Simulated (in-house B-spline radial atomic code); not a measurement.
Radial electron density of Cm+, [Rn] 5f7 7s2. All numbers are computed (scalar-relativistic (X2C) Hartree-Fock, spin-polarised, averaged over the determinants with the given up and down occupations; Fermi nucleus of rms radius 5.81532 fm) with a radial B-spline atomic code at the basis-set limit, not measured.

One-electron X2C: radii and densities carry no picture-change correction, so inner-shell <1/r> comes out high (for 1s by about 2 % at Z = 33, 5 % at 54, 10 % at 75, 30 % at 118) and <r> low.

Columns: r (bohr), 4πr²n(r) (electrons per bohr), bar.

```
0.000208    8.225 ##
0.000264    10.99 ###
0.000333    14.44 ###
0.000422    18.91 ####
0.000533    24.49 ######
0.000674    31.52 #######
0.000853    40.26 #########
 0.00108    50.94 ############
 0.00136    63.37 ###############
 0.00173    78.42 ##################
 0.00218     94.5 ######################
 0.00276    111.7 ##########################
 0.00349    128.3 ##############################
 0.00442    142.2 #################################
 0.00559    150.8 ###################################
 0.00707      152 ###################################
 0.00894    145.3 ##################################
  0.0113    133.6 ###############################
  0.0143    123.5 #############################
  0.0181    124.6 #############################
  0.0229    142.3 #################################
  0.0289    170.5 #######################################
  0.0366    190.5 ############################################
  0.0463    183.8 ##########################################
  0.0585      159 #####################################
   0.074    150.7 ###################################
  0.0936    173.3 ########################################
   0.118    183.9 ##########################################
    0.15    147.6 ##################################
   0.189    115.7 ###########################
    0.24    129.3 ##############################
   0.303    130.7 ##############################
   0.383    86.28 ####################
   0.485    50.79 ############
   0.613    44.89 ##########
   0.776    37.36 #########
   0.981    24.44 ######
    1.24    15.96 ####
    1.57     10.1 ##
    1.99    5.029 #
    2.51     2.13 
    3.18    1.068 
    4.02   0.6199 
    5.08   0.2663 
    6.43   0.0657 
    8.13 0.008115 
    10.3 0.0004094 
      13 7.393e-06
```

On this grid the curve has 4 maxima, near 0.00707, 0.0366, 0.118, 0.303 bohr.

The 5f up radial function P(r) = rR(r), positive near the nucleus:

```tsv
r (bohr)	P
0.0181	0.001434
0.0289	0.006861
0.0463	0.02949
0.074	0.1046
0.118	0.2783
0.189	0.483
0.303	0.359
0.485	-0.3214
0.776	-0.9487
1.24	-0.8621
1.99	-0.4065
3.18	-0.1032
5.08	-0.0112
```

Run time: a run of the calculation behind this took 0.82 s on one thread (processor not recorded).
